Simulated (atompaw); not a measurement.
**Pseudopotential generation for osmium: PAW (atompaw), LDA (PW92), scalar-relativistic.**

```
Element                 : Os (Z = 76)
Generator               : atompaw 4.2.0.5
Type                    : PAW
Functional              : LDA (PW92)
Relativity              : scalar-relativistic
Frozen core             : [Xe] 4f14
Valence charge          : 8
Reference configuration : 5d5 6s0 6p0 (charge +3)
Partial waves           : 6s (bound, empty): rc 2.30 bohr; 6s channel at -0.65 Ry: rc 2.30 bohr; 6p (bound, empty): rc 2.70 bohr; 6p channel at 0.15 Ry: rc 2.70 bohr; 5d (bound): rc 2.70 bohr; 5d channel at -2 Ry: rc 2.70 bohr
Local potential         : troulliermartins scheme with l = 3 at 0 Ry, radius 2.65 bohr
Core correction         : smooth core density matched at 2.10 bohr
Augmentation charge     : sinc compensation charge, radius 2.60 bohr; PAW radius 2.70 bohr; waves and projectors: custom polynom gramschmidtortho
```

All-electron outer shells of the reference configuration (LDA (PW92), scalar-relativistic, ld1.x):

```tsv
shell	level (eV)	outermost node (bohr)	outermost maximum (bohr)
5p	-81.58	0.55	1.03
5d	-35.30	0.60	1.33
6s	-30.81	1.19	2.21
6p	-22.24	1.39	2.67
```

Question: Estimate the cutoffs (Ry, on a coarse ladder) from which the occupation-weighted sum of valence levels, in a spherical-Bessel basis at the reference potential, stays within 10 and 1 mRy of its value at 400 Ry.

Answer: 15 Ry and 25 Ry.

Question: Does the potential have ghost states?

Answer: Ghost states, extra bound levels that the all-electron valence spectrum of the same l lacks: s at -1196.1 eV, p at -85.0 eV. A true bound ghost makes a file unfit for plane-wave use.

Question: Is the overlap operator S = 1 + Σ q|β⟩⟨β| positive definite (Bessel basis up to 400 Ry)?

Answer: Barely: its lowest eigenvalue is 0.023 (s channel).

The atompaw run behind this needed 14 s of wall time on one thread (processor not recorded).
